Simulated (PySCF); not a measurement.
## How the electrostatic solvation energy scales with the dielectric constant

System: C2H4F2Ge (SMILES C=[CH][GeH]([F])[F]), singlet, at a GFN2-xTB geometry. Level: B3LYP/6-31G run with PySCF. Sums are taken with unrounded values, so a last digit can differ.

IEF-PCM at a fixed geometry gives E(solvent) - E(gas) = -7.30 kcal/mol in dimethylsulfoxide (ε = 46.826). Other solvents: acetonitrile (ε = 35.688), tetrahydrofuran (ε = 7.4257), n-hexane (ε = 1.8819).

Problem. Estimate the other solvents by scaling with f(ε) = (ε - 1)/(2ε + 1) (Onsager, for a dipole).

Solution. f = 0.4842 for dimethylsulfoxide; each estimate is -7.30 × f(ε)/0.4842.
| solvent | f(ε) | estimate (kcal/mol) | IEF-PCM run (kcal/mol) |
|---|---|---|---|
| acetonitrile | 0.4793 | -7.23 | -7.22 |
| tetrahydrofuran | 0.4054 | -6.11 | -6.07 |
| n-hexane | 0.1851 | -2.79 | -2.73 |
The scaling leaves out higher multipoles, the cavity's shape and the solute's polarisation. Cavity and dispersion terms are in neither column.
